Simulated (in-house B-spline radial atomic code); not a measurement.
Orbital energies and mean radii along the 13-electron series, configuration 1s2 2s2 2p6 3s2 3p1/2(1). The effective charge is n√(-2ε), a non-relativistic measure. Computed with an all-electron radial atomic-structure program (B-spline basis): Dirac-Hartree-Fock, jj configuration that fills j = l - 1/2 first, finite nuclei.

For ions that NIST doesn't list, the configuration is carried over from the isoelectronic series.

```json
{"ion": "Sg93+", "Z": "106", "energy of 1s1/2 (Eh)": "-6479.08", "mean radius of 1s1/2 (bohr)": "0.010869", "energy of 2p1/2 (Eh)": "-1539.63", "mean radius of 2p1/2 (bohr)": "0.034891", "effective charge of 1s1/2": "113.83"}
{"ion": "Bh94+", "Z": "107", "energy of 1s1/2 (Eh)": "-6638.29", "mean radius of 1s1/2 (bohr)": "0.010688", "energy of 2p1/2 (Eh)": "-1581.41", "mean radius of 2p1/2 (bohr)": "0.034218", "effective charge of 1s1/2": "115.22"}
{"ion": "Hs95+", "Z": "108", "energy of 1s1/2 (Eh)": "-6801.09", "mean radius of 1s1/2 (bohr)": "0.01051", "energy of 2p1/2 (Eh)": "-1624.31", "mean radius of 2p1/2 (bohr)": "0.033551", "effective charge of 1s1/2": "116.63"}
{"ion": "Mt96+", "Z": "109", "energy of 1s1/2 (Eh)": "?", "mean radius of 1s1/2 (bohr)": "?", "energy of 2p1/2 (Eh)": "?", "mean radius of 2p1/2 (bohr)": "?", "effective charge of 1s1/2": "?"}
{"ion": "Ds97+", "Z": "110", "energy of 1s1/2 (Eh)": "-7136.75", "mean radius of 1s1/2 (bohr)": "0.010159", "energy of 2p1/2 (Eh)": "-1713.57", "mean radius of 2p1/2 (bohr)": "0.032237", "effective charge of 1s1/2": "119.47"}
{"ion": "Rg98+", "Z": "111", "energy of 1s1/2 (Eh)": "?", "mean radius of 1s1/2 (bohr)": "?", "energy of 2p1/2 (Eh)": "?", "mean radius of 2p1/2 (bohr)": "?", "effective charge of 1s1/2": "?"}
{"ion": "Cn99+", "Z": "112", "energy of 1s1/2 (Eh)": "-7488.29", "mean radius of 1s1/2 (bohr)": "0.0098148", "energy of 2p1/2 (Eh)": "-1807.88", "mean radius of 2p1/2 (bohr)": "0.030943", "effective charge of 1s1/2": "122.38"}
{"ion": "Fl101+", "Z": "114", "energy of 1s1/2 (Eh)": "?", "mean radius of 1s1/2 (bohr)": "?", "energy of 2p1/2 (Eh)": "?", "mean radius of 2p1/2 (bohr)": "?", "effective charge of 1s1/2": "?"}
{"ion": "Mc102+", "Z": "115", "energy of 1s1/2 (Eh)": "-8046.82", "mean radius of 1s1/2 (bohr)": "0.0093093", "energy of 2p1/2 (Eh)": "-1959.9", "mean radius of 2p1/2 (bohr)": "0.029038", "effective charge of 1s1/2": "126.86"}
{"ion": "Lv103+", "Z": "116", "energy of 1s1/2 (Eh)": "-8241.82", "mean radius of 1s1/2 (bohr)": "0.0091438", "energy of 2p1/2 (Eh)": "-2013.69", "mean radius of 2p1/2 (bohr)": "0.028411", "effective charge of 1s1/2": "128.39"}
{"ion": "Ts104+", "Z": "117", "energy of 1s1/2 (Eh)": "-8441.77", "mean radius of 1s1/2 (bohr)": "0.0089793", "energy of 2p1/2 (Eh)": "-2069.18", "mean radius of 2p1/2 (bohr)": "0.027788", "effective charge of 1s1/2": "129.94"}
{"ion": "Og105+", "Z": "118", "energy of 1s1/2 (Eh)": "-8646.7", "mean radius of 1s1/2 (bohr)": "0.0088159", "energy of 2p1/2 (Eh)": "-2126.48", "mean radius of 2p1/2 (bohr)": "0.027167", "effective charge of 1s1/2": "131.5"}
```

Q: Fill in the row of Mt96+.

A: energy of 1s1/2 (Eh): -6967; mean radius of 1s1/2 (bohr): 0.010334; energy of 2p1/2 (Eh): -1668.33; mean radius of 2p1/2 (bohr): 0.032891; effective charge of 1s1/2: 118.04.

Q: Fill in the row of Rg98+.

A: energy of 1s1/2 (Eh): -7310.63; mean radius of 1s1/2 (bohr): 0.0099861; energy of 2p1/2 (Eh): -1760.07; mean radius of 2p1/2 (bohr): 0.031587; effective charge of 1s1/2: 120.92.

Q: Fill in the row of Fl101+.

A: energy of 1s1/2 (Eh): -7856.13; mean radius of 1s1/2 (bohr): 0.0094766; energy of 2p1/2 (Eh): -1907.72; mean radius of 2p1/2 (bohr): 0.029669; effective charge of 1s1/2: 125.35.

Q: How does the screening of 1s1/2 change?

A: Z less the effective charge goes from -7.83 at Z = 106 to -13.50 at Z = 118.

Cost: 12 timed runs behind this took 0.14 to 0.22 s of wall time each (median 0.21 s), on one thread (processor not recorded).
